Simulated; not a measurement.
Results of a calculation; reference values are marked as such.
Question: The hassium ion Hs3+, configuration [Hg] 5f14 6p5 6d4 7s1 7d1 (not the ground configuration). Code: a radial shooting solver on a logarithmic mesh with Libxc functionals. Model: Dirac Kohn-Sham, SOGGA, spin-unpolarised, spherical densities, point nucleus; open shells fill j = l - 1/2 first. Some entries of the table are withheld. Estimate them.

orbital,occ.,eigenvalue (hartree),<r> (bohr)
1s1/2,2,-6412.105,0.01045
2s1/2,2,-1281.113,0.04297
2p1/2,2,-1239.742,0.03383
2p3/2,4,-914.0514,0.04656
3s1/2,2,-340.3349,0.1135
3p1/2,2,-321.9320,0.1056
3p3/2,4,-243.8045,0.1282
3d3/2,4,-217.3683,(1)
3d5/2,6,-203.4761,(2)
4s1/2,2,-95.98141,0.2439
4p1/2,2,(3),0.2403
4p3/2,4,(4),0.2823
4d3/2,4,-52.77044,0.2742
4d5/2,6,-49.11254,0.2856
4f5/2,6,-32.39398,0.2655
4f7/2,8,-31.33496,0.2709
5s1/2,2,-24.88544,0.4867
5p1/2,2,(5),0.4977
5p3/2,4,(6),0.5825
5d3/2,4,-9.94110,0.6224
5d5/2,6,-9.06712,0.6490
6s1/2,2,-5.28792,1.019
6p1/2,2,-4.05296,1.101
5f5/2,6,-3.09415,0.7889
5f7/2,8,-2.92786,0.8086
6p3/2,3,-2.88536,1.329
6d3/2,4,-1.50758,1.692
6d5/2,0,-1.40580,1.779
7s1/2,1,-1.37351,(7)
7d3/2,1,-0.54699,4.175
7d5/2,0,-0.52931,4.309

Answer: 
(1) 3d3/2 <r> (bohr): 0.1095
(2) 3d5/2 <r> (bohr): 0.1158
(3) 4p1/2 eigenvalue (hartree): -87.40429
(4) 4p3/2 eigenvalue (hartree): -65.47554
(5) 5p1/2 eigenvalue (hartree): -21.20471
(6) 5p3/2 eigenvalue (hartree): -15.11700
(7) 7s1/2 <r> (bohr): 2.294

Timing: the calculation behind this took 0.33 s on one thread (processor not recorded).
